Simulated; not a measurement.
Harmonic frequencies (cm⁻¹) at PBE0-D4/def2-TZVP from the program: 63, 117, 162, 376, 634, 644, 754, 859, 869, 876, 925, 1106, 1209, 1451, 2173, 2191, 2193, 2595.

Each molecule was computed in one conformer, which needn't be the lowest.

Q: Which molecule is it?
A. `B[O][GeH2][F]`
B. `FB[O][GeH3]`
C. `O[B](F)[GeH3]`
D. `CC1=CO1`

A: B.

Wall times of runs on species here: PBE0-D4/def2-TZVP vibrational analysis (4 runs), 76 s to 2.4 min each. They ran on 2 threads of Arm Neoverse V1 or Arm Neoverse V2. Shared hosts; development build.
